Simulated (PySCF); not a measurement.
Isomers of C4H11NO3Si, one GFN2-xTB conformer each. Single-point energies are computed at PBE0/pcSseg-1 (PySCF, gas phase, no added dispersion term), electronic only.

| SMILES | GFN2-xTB relative energy (kJ/mol) |
| --- | --- |
| CO[SiH](OC)N(C)C=O | 0.0 |
| CO[Si@@H](N)O[C@@H](C)C=O | 104.8 |
| C[C@@H](OC=O)O[Si@@H](C)N | 146.5 |
| C[C@@H](CC(=O)O)O[SiH2]N | 100.0 |
| C[C@@H](OC=O)O[Si@H](C)N | 140.4 |
| CO[Si@@H](N)O[C@H](C)C=O | 102.2 |
| CO[C@@H]1CO[Si@@](C)(N)O1 | 56.1 |
| CC(C)N[Si](O)(O)C=O | 123.7 |
| CN(C)[Si@H](O)OCC=O | 92.0 |
| CN(C)[Si@H](O)CC(=O)O | 97.7 |

Conformers: `[CH3:1][O:2][SiH:3]([O:4][CH3:5])[N:6]([CH3:7])[CH:8]=[O:9]` with C1–O2–Si3–O4 -176°, O2–Si3–O4–C5 54°, O2–Si3–N6–C7 119°, Si3–N6–C8–O9 2°; `[CH3:1][O:2][Si@@H:3]([NH2:4])[O:5][C@@H:6]([CH3:7])[CH:8]=[O:9]` with C1–O2–Si3–N4 59°, O2–Si3–N4–H -71° and 153°, O2–Si3–O5–C6 37°, Si3–O5–C6–C7 112°, O5–C6–C8–O9 -166°; `[CH3:1][C@@H:2]([O:3][CH:4]=[O:5])[O:6][Si@@H:7]([CH3:8])[NH2:9]` with C1–C2–O3–C4 -152°, C2–O3–C4–O5 2°, C1–C2–O6–Si7 163°, C2–O6–Si7–C8 84°, O6–Si7–N9–H -13° and -156°; `[CH3:1][C@@H:2]([CH2:3][C:4](=[O:5])[OH:6])[O:7][SiH2:8][NH2:9]` with C1–C2–C3–C4 -70°, C2–C3–C4–O5 -24°, C3–C4–O6–H 178°, C1–C2–O7–Si8 168°, C2–O7–Si8–N9 67°; `[CH3:1][C@@H:2]([O:3][CH:4]=[O:5])[O:6][Si@H:7]([CH3:8])[NH2:9]` with C1–C2–O3–C4 -164°, C2–O3–C4–O5 4°, C1–C2–O6–Si7 112°, C2–O6–Si7–C8 163°, O6–Si7–N9–H 173° and 36°; `[CH3:1][O:2][Si@@H:3]([NH2:4])[O:5][C@H:6]([CH3:7])[CH:8]=[O:9]` with C1–O2–Si3–N4 62°, O2–Si3–N4–H -55° and 165°, O2–Si3–O5–C6 -172°, Si3–O5–C6–C7 -172°, O5–C6–C8–O9 -142°; `[CH3:1][O:2][C@@H:3]1[CH2:4][O:5][Si@@:6]([CH3:7])([NH2:8])[O:9]1` with C1–O2–C3–C4 -179°, O5–Si6–N8–H 68° and -145°, O2–C3–C4–O5 -104°, C3–C4–O5–Si6 -7°, C4–O5–Si6–C7 116°, O5–Si6–O9–C3 15°; `[CH3:1][CH:2]([CH3:3])[NH:4][Si:5]([OH:6])([OH:7])[CH:8]=[O:9]` with C1–C2–N4–Si5 -88°, C2–N4–Si5–O6 -172°, N4–Si5–O6–H -76°, N4–Si5–O7–H -70°, N4–Si5–C8–O9 76°; `[CH3:1][N:2]([CH3:3])[Si@H:4]([OH:5])[O:6][CH2:7][CH:8]=[O:9]` with C1–N2–Si4–O5 160°, N2–Si4–O5–H -45°, N2–Si4–O6–C7 171°, Si4–O6–C7–C8 -168°, O6–C7–C8–O9 -178°; `[CH3:1][N:2]([CH3:3])[Si@H:4]([OH:5])[CH2:6][C:7](=[O:8])[OH:9]` with C1–N2–Si4–O5 170°, N2–Si4–O5–H -133°, N2–Si4–C6–C7 162°, Si4–C6–C7–O8 -64°, C6–C7–O9–H -176°.

**Question.** What does PBE0/pcSseg-1 give for the same structures?

**Answer.** 
```tsv
SMILES	PBE0/pcSseg-1 E (Eh)	PBE0/pcSseg-1 (kJ/mol)	GFN2-xTB (kJ/mol)	point group
CO[C@@H]1CO[Si@@](C)(N)O1	-728.40672	0.0	56.1	C1
CC(C)N[Si](O)(O)C=O	-728.39774	23.6	123.7	C1
CO[SiH](OC)N(C)C=O	-728.38747	50.5	0.0	C1
C[C@@H](OC=O)O[Si@H](C)N	-728.38500	57.0	140.4	C1
CN(C)[Si@H](O)CC(=O)O	-728.38460	58.1	97.7	C1
C[C@@H](OC=O)O[Si@@H](C)N	-728.37920	72.3	146.5	C1
C[C@@H](CC(=O)O)O[SiH2]N	-728.37706	77.9	100.0	C1
CO[Si@@H](N)O[C@@H](C)C=O	-728.37524	82.7	104.8	C1
CN(C)[Si@H](O)OCC=O	-728.36993	96.6	92.0	C1
CO[Si@@H](N)O[C@H](C)C=O	-728.36820	101.1	102.2	C1
```

GFN2-xTB puts CO[SiH](OC)N(C)C=O lowest instead; measured from each level's own lowest isomer, the values differ by up to 100.1 kJ/mol (CC(C)N[Si](O)(O)C=O: 123.7 against 23.6). As drawn, the lowest has an Si–C bond, which the highest lacks; the highest has a C=O bond, which the lowest lacks. Neighbours about 10 kJ/mol apart or less (CO[SiH](OC)N(C)C=O and C[C@@H](OC=O)O[Si@H](C)N; C[C@@H](OC=O)O[Si@H](C)N and CN(C)[Si@H](O)CC(=O)O; C[C@@H](OC=O)O[Si@@H](C)N and C[C@@H](CC(=O)O)O[SiH2]N; C[C@@H](CC(=O)O)O[SiH2]N and CO[Si@@H](N)O[C@@H](C)C=O; others) can change places with a better method, another conformer or zero-point energy. C[C@@H](OC=O)O[Si@H](C)N and C[C@@H](OC=O)O[Si@@H](C)N are stereoisomers, 15.3 kJ/mol apart in the conformers taken. CO[Si@@H](N)O[C@@H](C)C=O and CO[Si@@H](N)O[C@H](C)C=O are stereoisomers, 18.4 kJ/mol apart in the conformers taken.

**Question.** Which frontier levels, dipoles and rotational constants go with these structures?

**Answer.** 
```json
{"SMILES": "CO[C@@H]1CO[Si@@](C)(N)O1", "HOMO (eV, PBE0/pcSseg-1)": "-7.51", "LUMO (eV)": "1.19", "dipole (D)": "1.98", "A, B, C (MHz)": "2324, 1034, 919.3"}
{"SMILES": "CC(C)N[Si](O)(O)C=O", "HOMO (eV, PBE0/pcSseg-1)": "-6.48", "LUMO (eV)": "-1.22", "dipole (D)": "2.62", "A, B, C (MHz)": "1806, 939.3, 762.1"}
{"SMILES": "CO[SiH](OC)N(C)C=O", "HOMO (eV, PBE0/pcSseg-1)": "-7.42", "LUMO (eV)": "0.24", "dipole (D)": "2.19", "A, B, C (MHz)": "1690, 1268, 792.0"}
{"SMILES": "C[C@@H](OC=O)O[Si@H](C)N", "HOMO (eV, PBE0/pcSseg-1)": "-7.15", "LUMO (eV)": "0.05", "dipole (D)": "0.35", "A, B, C (MHz)": "1798, 1021, 823.0"}
{"SMILES": "CN(C)[Si@H](O)CC(=O)O", "HOMO (eV, PBE0/pcSseg-1)": "-6.46", "LUMO (eV)": "-0.07", "dipole (D)": "2.24", "A, B, C (MHz)": "2852, 778.7, 660.9"}
{"SMILES": "C[C@@H](OC=O)O[Si@@H](C)N", "HOMO (eV, PBE0/pcSseg-1)": "-7.06", "LUMO (eV)": "0.02", "dipole (D)": "1.91", "A, B, C (MHz)": "1804, 1106, 770.4"}
{"SMILES": "C[C@@H](CC(=O)O)O[SiH2]N", "HOMO (eV, PBE0/pcSseg-1)": "-7.63", "LUMO (eV)": "0.30", "dipole (D)": "2.50", "A, B, C (MHz)": "2193, 738.0, 617.4"}
{"SMILES": "CO[Si@@H](N)O[C@@H](C)C=O", "HOMO (eV, PBE0/pcSseg-1)": "-7.22", "LUMO (eV)": "-0.65", "dipole (D)": "4.47", "A, B, C (MHz)": "2211, 732.1, 669.7"}
{"SMILES": "CN(C)[Si@H](O)OCC=O", "HOMO (eV, PBE0/pcSseg-1)": "-6.65", "LUMO (eV)": "-0.85", "dipole (D)": "3.18", "A, B, C (MHz)": "2777, 659.7, 560.4"}
{"SMILES": "CO[Si@@H](N)O[C@H](C)C=O", "HOMO (eV, PBE0/pcSseg-1)": "-7.33", "LUMO (eV)": "-0.91", "dipole (D)": "2.12", "A, B, C (MHz)": "2628, 787.3, 644.4"}
```

Timing: 10 timed runs behind this (PBE0/pcSseg-1 NMR shielding; inputs of 20 atoms) needed 46 s to 1.7 min of wall time each (median 47 s), on one thread of Arm Neoverse N1 or Arm Neoverse V1. The hosts were shared with other jobs, which can slow a run.
